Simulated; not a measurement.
A nudged elastic band was laid between two geometries of Cl2H2Si + H2O (8 atoms, charge 0, multiplicity 1).

These are results of RKS BLYP-D4/6-31G* in the program, not measurements.

```json
{
 "movable images": "7",
 "climbing image": "yes",
 "spring": "5.0 eV/Å²",
 "optimiser": "quadratic models (default)",
 "start path": "through a guess of the saddle point",
 "force threshold": "0.05 eV/Å",
 "iteration limit": "60",
 "end points": "relaxed"
}
```

Initial state:

```xyz
8
Properties=species:S:1:pos:R:3
Si -0.169 0.361 -0.115
H 0.032 0.667 1.318
Cl 1.650 -0.078 -1.054
H -0.740 1.512 -0.865
Cl -1.531 -1.208 -0.368
O 1.016 -1.934 1.609
H 1.756 -2.075 0.981
H 0.334 -2.565 1.297
```

Final state:

```xyz
8
Properties=species:S:1:pos:R:3
Si -0.235 -0.372 -0.753
H 1.616 -0.554 3.547
Cl 1.584 0.147 -1.627
H -0.989 0.848 -0.397
Cl -1.302 -1.495 -2.148
O -0.010 -1.215 0.656
H 0.478 -2.062 0.601
H 1.203 -0.615 2.925
```

Problem. What changes between the two ends?

Solution. Bonds broken: Si1–H2, O6–H8. Bonds formed: Si1–O6, H2–H8. Cl2H2Si + H2O becomes Cl2H2OSi + H2.

Problem. What energy profile does the band end with?

Solution. The forces met the threshold. The highest image is number 3 of 0 to 8, 1.51 eV above the first end and 2.44 eV above the last; the last end lies 0.93 eV below the first. Neighbouring images differ by up to 1.9 eV, so the band resolves the path poorly. A vibrational analysis at the climbing image gives one clearly imaginary mode, 1375i cm⁻¹: a first-order saddle point. The orbitals stay closed-shell, which can raise the energy where a bond breaks towards radicals; this wasn't checked here.

```csv
image,path coordinate (Å),energy (eV),Si1–H2 (Å),O6–H8 (Å),Si1–O6 (Å)
0,0.00,0.00,1.48,0.98,3.10
1,1.63,0.05,1.48,0.98,3.15
2,3.27,0.31,1.48,0.98,3.06
3,4.90,1.51,1.74,1.16,1.87
4,5.84,-0.36,2.47,1.88,1.68
5,6.78,-0.83,3.15,2.39,1.66
6,7.71,-0.92,3.84,2.71,1.66
7,8.65,-0.93,4.35,2.67,1.66
8,9.58,-0.93,4.69,2.64,1.66
```

Problem. What is the geometry of the highest image?

Solution. 
```xyz
8
Properties=species:S:1:pos:R:3
Si 0.179 -0.274 -0.078
H 0.946 0.328 1.360
Cl 1.708 0.487 -1.277
H -0.989 0.594 0.210
Cl -0.798 -1.625 -1.445
O 0.591 -1.703 1.064
H -0.116 -2.363 1.269
H 0.826 -0.764 1.700
```

The run took 10 min on 1 thread of Arm Neoverse V1, on a shared host, peak memory 0.12 GiB.
